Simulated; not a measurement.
All-electron atom: the americium ion Am+ in [Rn] 5f7 7s1 (the NIST ground configuration). Calculated with a radial shooting solver on a logarithmic mesh with Libxc functionals: non-relativistic Kohn-Sham, exchange-only B88, spin-polarised, spherical densities, point nucleus; open shells are filled with parallel spins first (spin-orbit coupling, left out, can overturn this in heavy ions); relativity is left out, which matters for an element this heavy.

X-ray form factor f0, the Fourier transform of the density (f0(0) = 94):

sin(theta)/lambda (1/angstrom)  f0 (electrons)
0.05                                    92.611
0.1                                     89.160
0.15                                    84.755
0.2                                     80.006
0.25                                    75.268
0.3                                     70.790
0.4                                     62.994
0.5                                     56.564
0.6                                     51.107
0.8                                     42.398
1                                       35.996
1.25                                    29.854
1.5                                     24.768
2                                       17.478

Time and hardware: the run behind this took 0.51 s of wall time on one thread (processor not recorded).
